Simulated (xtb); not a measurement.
CHS2, doublet, geometry from GFN2-xTB of the parent state (a state made from the parent by changing its charge; the spin is typed, not shown lowest); xtb with GFN0-xTB.

xtb was given this input:
```
$ xtb mol.xyz --gfn 0 --chrg 0 --uhf 1 --json

# file mol.xyz
4

S      1.58430704    -0.26785357     0.12175310
C      0.08573192    -0.03360156     0.03376535
S     -1.49657898     0.30561906    -0.18982270
H     -1.91804046    -0.40263843     0.88652151
```

The log (banner, timings and long lists left out):

```
   ID    Z sym.   atoms
    1   16 S      1, 3
    2    6 C      2
    3    1 H      4

           -------------------------------------------------
          |                Calculation Setup                |
           -------------------------------------------------

           -------------------------------------------------
          |                 G F N 0 - x T B                 |
           -------------------------------------------------

          ...................................................
          :                      SETUP                      :
          :.................................................:
          :  # basis functions                  26          :
          :  # atomic orbitals                  24          :
          :  # shells                           10          :
          :  # electrons                        17          :
          :  electronic temp.          300.0000000     K    :
          :  accuracy                    1.0000000          :
          :  -> integral cutoff          0.2500000E+02      :
          :  -> integral neglect         0.1000000E-07      :
          ...................................................

         :::::::::::::::::::::::::::::::::::::::::::::::::::::
         ::                     SUMMARY                     ::
         :::::::::::::::::::::::::::::::::::::::::::::::::::::
         :: total energy              -9.086906598887 Eh    ::
         :: gradient norm              0.089174749618 Eh/a0 ::
         :: HOMO-LUMO gap              0.668712021377 eV    ::
         ::.................................................::
         :: H0 energy                 -9.166609464872 Eh    ::
         :: repulsion energy           0.084010214694 Eh    ::
         :: electrostat energy        -0.003448290264 Eh    ::
         :: -> Gsolv                   0.000000000000 Eh    ::
         ::    -> Gsasa                0.000000000000 Eh    ::
         ::    -> Gshift               0.000000000000 Eh    ::
         :: dispersion energy         -0.000859058445 Eh    ::
         :: short-range corr.          0.000000000000 Eh    ::
         :: add. restraining           0.000000000000 Eh    ::
         :: total charge              -0.000000000000 e     ::
         :::::::::::::::::::::::::::::::::::::::::::::::::::::

           -------------------------------------------------
          |                Property Printout                |
           -------------------------------------------------

    * Orbital Energies and Occupations

         #    Occupation            Energy/Eh            Energy/eV
      -------------------------------------------------------------
         1        2.0000           -0.7504023             -20.4195
         2        2.0000           -0.7442869             -20.2531
         3        2.0000           -0.5801202             -15.7859
         4        2.0000           -0.5265438             -14.3280
         5        2.0000           -0.4914163             -13.3721
         6        2.0000           -0.4758678             -12.9490
         7        2.0000           -0.4519986             -12.2995
         8        2.0000           -0.4083199             -11.1109
         9        1.0000           -0.3086979              -8.4001 (HOMO)
        10        0.0000           -0.2841232              -7.7314 (LUMO)
        11                         -0.2078460              -5.6558
        12                         -0.1600279              -4.3546
        13                         -0.1069986              -2.9116
        14                         -0.0796178              -2.1665
        15                         -0.0312144              -0.8494
        16                         -0.0298363              -0.8119
        17                         -0.0292284              -0.7953
        18                         -0.0237501              -0.6463
        19                         -0.0231955              -0.6312
        20                          0.1749183               4.7598
       ...                                ...                  ...
        24                          1.3009050              35.3994
      -------------------------------------------------------------
                  HL-Gap            0.0245747 Eh            0.6687 eV
             Fermi-level            0.0000000 Eh            0.0000 eV

     #   Z          covCN         q      C6AA      α(0)
     1  16 S        1.023    -0.030   140.166    20.027
     2   6 C        1.952    -0.078    33.773     9.374
     3  16 S        1.943     0.020   137.695    19.785
     4   1 H        0.921     0.087     1.905     2.159

 Mol. C6AA /au·bohr⁶  :        945.912164
 Mol. C8AA /au·bohr⁸  :      40401.487250
 Mol. α(0) /au        :         51.344951

Wiberg/Mayer (AO) data.
largest (>0.10) Wiberg bond orders for each atom

 ---------------------------------------------------------------------------
     #   Z sym  total        # sym  WBO       # sym  WBO       # sym  WBO
 ---------------------------------------------------------------------------
     1  16 S    2.418 --     2 C    2.100     3 S    0.289
     2   6 C    3.653 --     1 S    2.100     3 S    1.522
     3  16 S    2.733 --     2 C    1.522     4 H    0.921     1 S    0.289
     4   1 H    0.980 --     3 S    0.921
 ---------------------------------------------------------------------------

Topologies differ in total number of bonds
Writing topology from bond orders to xtbtopo.mol

 dipole moment from electron density (au)
     X       Y       Z
  -1.3463   0.0338   0.1722  total (Debye):    3.451

           -------------------------------------------------
          | TOTAL ENERGY               -9.086906598887 Eh   |
          | GRADIENT NORM               0.089174749618 Eh/α |
          | HOMO-LUMO GAP               0.668712021377 eV   |
           -------------------------------------------------

normal termination of xtb
```
